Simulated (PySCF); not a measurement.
Ligands exchanged one at a time, In Cl-N(CH3)2. Gas-phase values, no solvent. One relaxed conformer stands for each flexible species; it need not be the lowest. Strings in code marks are SMILES.

The four lowest singlet excitations (Tamm–Dancoff). All values below come from PBE-D3(BJ)/def2-TZVP // PBE0-D3(BJ)/def2-SVP run with PySCF 2.14.0. Excitations are Tamm–Dancoff values on a coarser integration grid. The basis has no diffuse functions, so Rydberg states are missing or too high.

```json
[
 {"state": "S1", "energy (eV)": "2.94", "wavelength (nm)": "421", "oscillator strength": "0.010"},
 {"state": "S2", "energy (eV)": "2.95", "wavelength (nm)": "421", "oscillator strength": "0.010"},
 {"state": "S3", "energy (eV)": "3.65", "wavelength (nm)": "339", "oscillator strength": "0.029"},
 {"state": "S4", "energy (eV)": "3.87", "wavelength (nm)": "320", "oscillator strength": "0.102"}
]
```

**Question.** Which member gives these states?
A. `C[N](C)[In]([Cl])[N](C)C` (C–N–In–Cl torsion -4°, Cl–In–N–C torsion 4°)
B. `C[N](C)[In]([Cl])[Cl]` (C–N–In–Cl torsion 180°)
C. `[Cl][In]([Cl])[Cl]`
D. `C[N](C)[In]([N](C)C)[N](C)C`

**Answer.** D, `C[N](C)[In]([N](C)C)[N](C)C`
